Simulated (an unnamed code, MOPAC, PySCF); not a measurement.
Pair of molecules: AsH3 (SMILES [AsH3]) (first 4 atoms) with H4OSi (SMILES O[SiH3]); geometry from B3LYP-D3(BJ)/def2-TZVP, rigid monomers moved along the line of their centres of mass till As1···H7 is 2.99 Å.
(charge 0, multiplicity 1):
```tsv
atom	x (Å)	y (Å)	z (Å)
As	-0.3709	-0.1267	-0.2445
H	-1.8275	-0.1872	-0.6745
H	0.1498	-0.5095	-1.6204
H	-0.2570	1.3649	-0.5151
O	0.8469	-1.3681	3.2918
Si	0.7240	-0.1095	4.3485
H	0.5879	-1.2001	2.3763
H	1.6089	1.0220	3.9699
H	1.1290	-0.6330	5.6688
H	-0.6643	0.4144	4.4248
```

Monomers are frozen at their geometry in the pair; levels with a basis set take the counterpoise correction. Rows marked so take none.

Frozen-core correlation. Filled d and f shells under p-block atoms count as core. CBS: X⁻³ extrapolation of the correlation energy, Hartree–Fock from the larger set. Rows in 6-31G*, STO-3G carry no dispersion term and start afresh at each structure (6-31G* with six Cartesian d functions); the Pople sets are all-electron and without relativity. The state reached by PM3, PM6 isn't checked.

Codes used: unnamed code (Gaussian orbitals); MOPAC for PM3, PM6 (differences of heats of formation); PySCF for 6-31G* rows, STO-3G rows, the dispersion terms. Each number belongs to the level named beside it.

```
level                                                 interaction energy (meV)
----------------------------------------------------  ------------------------
PM3                                                                       90.0
PM6                                                                       -8.5
HF/STO-3G (no counterpoise)                                              -79.8
HF/6-31G*                                                                -65.3
PBE-D4/def2-TZVPPD                                                      -138.8
B3LYP/6-31G* (no counterpoise)                                           -98.2
B3LYP/def2-TZVPPD                                                        -74.9
PBE0-D3(BJ)/def2-TZVPPD                                                 -133.9
MP2/CBS(def2-SVPD, def2-TZVPPD) + ΔCCSD(T)/def2-SVPD                         ?
```

Task: Fill in the missing entries.

Result: 
- MP2/CBS(def2-SVPD, def2-TZVPPD) + ΔCCSD(T)/def2-SVPD, interaction energy (meV): -108.7

The unnamed code is a quantum-chemistry and plane-wave program.
